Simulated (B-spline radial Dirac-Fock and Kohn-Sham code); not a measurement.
**Form factor and incoherent scattering function of N**

System: the free nitrogen atom in the configuration [He] 2s1 2p4 (an excited configuration).

Level of theory: Dirac-Fock densities; a radial finite-basis atomic code. f₀ is the Fourier transform of the spherical electron density, S the Waller-Hartree incoherent function, and s = sin θ/λ.

| s (Å⁻¹) | f₀ | S |
| --- | --- | --- |
| 0 | 7.000 | 0.000 |
| 0.05 | 6.764 | 0.377 |
| 0.1 | 6.142 | 1.284 |
| 0.15 | 5.329 | 2.305 |
| 0.2 | 4.508 | 3.175 |
| 0.25 | 3.785 | 3.831 |
| 0.3 | 3.200 | 4.305 |
| 0.35 | 2.749 | 4.644 |
| 0.4 | 2.411 | 4.891 |
| 0.45 | 2.160 | 5.077 |
| 0.5 | 1.974 | 5.225 |
| 0.6 | 1.726 | 5.457 |
| 0.7 | 1.569 | 5.649 |
| 0.8 | 1.451 | 5.823 |
| 0.9 | 1.349 | 5.984 |
| 1 | 1.254 | 6.130 |
| 1.1 | 1.161 | 6.263 |
| 1.2 | 1.071 | 6.380 |
| 1.4 | 0.901 | 6.569 |
| 1.6 | 0.749 | 6.706 |
| 1.8 | 0.620 | 6.801 |
| 2 | 0.511 | 6.866 |
| 2.5 | 0.316 | 6.949 |
| 3 | 0.199 | 6.980 |
| 3.5 | 0.129 | 6.992 |
| 4 | 0.086 | 6.996 |
| 5 | 0.042 | 6.999 |
| 6 | 0.022 | 7.000 |

f₀ starts at the number of electrons, 7, and has fallen to half at s ≈ 0.27 Å⁻¹. The sum of ⟨r²⟩ over the electrons is 13.26 bohr². It fixes the forward electron scattering factor, f_e(0) = (a₀/3)Σ⟨r²⟩ = 2.339 Å.

Values without a named source are computed, but for edge energies of neutral atoms, which are taken from tables.
